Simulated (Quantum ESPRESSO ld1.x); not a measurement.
The radium ion Ra30+, 58 electrons, occupied as [Kr] 4d10 4f12. All-electron calculation, Dirac Kohn-Sham, revPBE, spin-unpolarised, spherical densities, point nucleus; open shells are shared between the two j in proportion to 2j + 1. Program: ld1.x of Quantum ESPRESSO 7.5.

Spin-orbit splittings of the eigenvalues, e(l+1/2) - e(l-1/2), with zeta = 2 splitting/(2l+1) and mean radii in bohr:

[
 {"shell": "2p", "occ.": "6", "splitting (eV)": "3079", "zeta (eV)": "2053", "<r> j=l-1/2": "0.04919", "<r> j=l+1/2": "0.05887"},
 {"shell": "3p", "occ.": "6", "splitting (eV)": "703.8", "zeta (eV)": "469.2", "<r> j=l-1/2": "0.1477", "<r> j=l+1/2": "0.1651"},
 {"shell": "3d", "occ.": "10", "splitting (eV)": "146.2", "zeta (eV)": "58.49", "<r> j=l-1/2": "0.1427", "<r> j=l+1/2": "0.1479"},
 {"shell": "4p", "occ.": "6", "splitting (eV)": "186.9", "zeta (eV)": "124.6", "<r> j=l-1/2": "0.3368", "<r> j=l+1/2": "0.3694"},
 {"shell": "4d", "occ.": "10", "splitting (eV)": "35.81", "zeta (eV)": "14.32", "<r> j=l-1/2": "0.3648", "<r> j=l+1/2": "0.3743"},
 {"shell": "4f", "occ.": "12", "splitting (eV)": "9.512", "zeta (eV)": "2.718", "<r> j=l-1/2": "0.3578", "<r> j=l+1/2": "0.3621"}
]

The calculation behind this took 0.78 s on one thread (processor not recorded).
